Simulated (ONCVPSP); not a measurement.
Debugging a pseudopotential input (No (Z = 102), ONCVPSP 4.0.1)

Command:

```bash
oncvpspnr.x < No.dat > No.out
```

Input:

```
# ATOM AND REFERENCE CONFIGURATION
# atsym  z   nc   nv     iexc    psfile
  No 102.00   13    3        3      upf
#
#   n    l    f
    1    0    2.00
    2    0    2.00
    2    1    6.00
    3    0    2.00
    3    1    6.00
    3    2   10.00
    4    0    2.00
    4    1    6.00
    4    2   10.00
    4    3   14.00
    5    0    2.00
    5    1    6.00
    5    2   10.00
    5    3   14.00
    6    0    2.00
    6    1    6.00
#
# PSEUDOPOTENTIAL AND OPTIMIZATION
# lmax
    3
#
#   l,   rc,      ep,       ncon, nbas, qcut
    0    2.60    0.00    3    6    5.10
    1    1.85    0.00    5    8    3.90
    2    7.00    0.14    3    8    4.60
    3    1.45    0.00    4    9   12.70
#
# LOCAL POTENTIAL
# lloc, lpopt,  rc(5),   dvloc0
    4    5    1.30    0.00
#
# VANDERBILT-KLEINMAN-BYLANDER PROJECTORs
# l, nproj, debl
    0    3    2.70
    1    2    2.70
    2    2    1.60
    3    1    3.20
#
# MODEL CORE CHARGE
# icmod, fcfact, rcfact
    3    3.00    1.05
#
# LOG DERIVATIVE ANALYSIS
# epsh1, epsh2, depsh
   -3.00    5.00    0.02
#
# OUTPUT GRID
# rlmax, drl
    6.00    0.01
#
# TEST CONFIGURATIONS
# ncnf
    4
# nvcnf
#   n    l    f
    4
    5    3   14.00
    6    0    2.00
    6    1    6.00
    7    0    2.00
#
    4
    5    3   14.00
    6    0    2.00
    6    1    6.00
    7    0    1.00
#
    3
    5    3   13.00
    6    0    2.00
    6    1    6.00
#
    5
    5    3   14.00
    6    0    2.00
    6    1    6.00
    6    2    0.50
    7    0    1.50
#
```

This is an input that runs to its end, with one change: rc of l = 2 set to 7.00 bohr. The unchanged file is no sound one. Note: ghosts flagged at negative energy: s at -22.8 eV; GHOST(+) flagged for p at 128.8 eV, d at 169.2 eV. A true bound ghost makes a file unfit for plane-wave use.

Q: How does the run end?

A: The program refuses the input: "test_data: must have rlmax>rcmax". (oncvpspnr.x prints a scalar-relativistic banner.)

```
ONCVPSP  (Optimized Norm-Conservinng Vanderbilt PSeudopotential)
scalar-relativistic version 4.0.1

test_data: must have rlmax>rcmax
ERROR: test_data found   1 ERROR; stopping
```
